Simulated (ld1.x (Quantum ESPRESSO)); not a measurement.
**Scattering properties, ultrasoft potential for Er (Z = 68)**

- Element: erbium
- Generator: ld1.x (Quantum ESPRESSO) 7.5
- Type: ultrasoft
- Functional: PBE
- Relativity: scalar-relativistic
- Frozen core: [Kr] 4d10
- Valence charge: 22
- Reference configuration: 4f12 5s2 5p6 5d0 6s2 6p0
- Partial waves: 5s (bound): rcut 2.30, rcutus 2.60 bohr; 6s (bound): rcut 2.30, rcutus 2.60 bohr; 5p (bound): rcut 2.15, rcutus 2.70 bohr; 6p (bound, empty): rcut 2.15, rcutus 2.70 bohr; 5d (bound, empty): rcut 2.20, rcutus 2.70 bohr; 5d channel at 1.8 Ry: rcut 2.20, rcutus 2.70 bohr; 4f (bound): rcut 0.75, rcutus 0.80 bohr; 4f channel at 0.2 Ry: rcut 0.75, rcutus 0.80 bohr
- Local potential: all-electron potential smoothed inside 0.60 bohr (lloc = -1)
- Core correction: none
- Augmentation charge: PSQ, radius 0.85 bohr

The phase is arctan(r·u′/u) with u = r·R(r), unwrapped; energies in Ry, scanned from -6 to 5 Ry. A pole is an energy at which the radial function vanishes at the test radius. The pseudo phase is shifted by a multiple of π to meet the all-electron one at the reference energy, and phase errors are pseudo minus all-electron; the curves can meet again beyond the range given. Levels narrower than the energy grid can be missing from the lists of poles.

```json
{"channel": "s", "radius (bohr)": "2.96", "reference energy (Ry)": "-0.28", "poles, all-electron": "-3.78, 2.14", "poles, pseudo": "-3.78", "unbroken range about the reference energy with phases within 0.05 rad": "below -0.1", "phase error 1 Ry above the reference energy (rad)": "+0.448"}
{"channel": "p", "radius (bohr)": "2.96", "reference energy (Ry)": "-0.08", "poles, all-electron": "-1.83, 3.49", "poles, pseudo": "-1.79, 2.10", "unbroken range about the reference energy with phases within 0.05 rad": "-1.4 to 0.4", "phase error 1 Ry above the reference energy (rad)": "-0.446"}
{"channel": "d", "radius (bohr)": "2.96", "reference energy (Ry)": "-0.07", "poles, all-electron": "0.70", "poles, pseudo": "0.71", "unbroken range about the reference energy with phases within 0.05 rad": "below 2.5", "phase error 1 Ry above the reference energy (rad)": "+0.004"}
{"channel": "f", "radius (bohr)": "2.96", "reference energy (Ry)": "-0.23", "poles, all-electron": "-0.21, 3.50", "poles, pseudo": "-0.21, 3.50", "unbroken range about the reference energy with phases within 0.05 rad": "the whole range", "phase error 1 Ry above the reference energy (rad)": "-0.000"}
```

The ghost test of this file was not conclusive. Its overlap operator is not positive definite in a basis up to 400 Ry (lowest eigenvalue s -0.78, p -1.92, d -0.99), so the file is unfit for use: the generalised eigenproblem breaks down once the basis is large enough, and its test numbers describe a broken file.

Phases in the d channel:

| E (Ry) | all-electron | pseudo |
| --- | --- | --- |
| -6.00 | 1.432 | 1.435 |
| -5.74 | 1.429 | 1.432 |
| -5.48 | 1.426 | 1.429 |
| -5.22 | 1.422 | 1.425 |
| -4.96 | 1.418 | 1.421 |
| -4.70 | 1.414 | 1.417 |
| -4.44 | 1.409 | 1.413 |
| -4.18 | 1.404 | 1.408 |
| -3.92 | 1.398 | 1.403 |
| -3.66 | 1.392 | 1.397 |
| -3.40 | 1.385 | 1.390 |
| -3.14 | 1.377 | 1.383 |
| -2.88 | 1.368 | 1.374 |
| -2.62 | 1.357 | 1.364 |
| -2.36 | 1.344 | 1.352 |
| -2.10 | 1.329 | 1.337 |
| -1.84 | 1.310 | 1.319 |
| -1.58 | 1.286 | 1.294 |
| -1.32 | 1.253 | 1.262 |
| -1.06 | 1.204 | 1.214 |
| -0.80 | 1.126 | 1.135 |
| -0.54 | 0.971 | 0.980 |
| -0.28 | 0.550 | 0.555 |
| -0.02 | -0.597 | -0.596 |
| 0.24 | -1.263 | -1.258 |
| 0.50 | -1.483 | -1.477 |
| 0.76 | -1.591 | -1.586 |
| 1.02 | -1.665 | -1.661 |
| 1.28 | -1.726 | -1.723 |
| 1.54 | -1.788 | -1.787 |
| 1.80 | -1.861 | -1.861 |
| 2.06 | -1.962 | -1.961 |
| 2.32 | -2.128 | -2.111 |
| 2.58 | -2.449 | -2.372 |
| 2.84 | -3.095 | -2.845 |
| 3.10 | -3.804 | -3.478 |
| 3.36 | -4.178 | -3.934 |
| 3.62 | -4.360 | -4.181 |
| 3.88 | -4.463 | -4.322 |
| 4.14 | -4.530 | -4.410 |
| 4.40 | -4.577 | -4.471 |
| 4.66 | -4.612 | -4.515 |
| 4.92 | -4.641 | -4.549 |

Timing: the calculation behind this needed 3.5 s of wall time on one thread (processor not recorded).
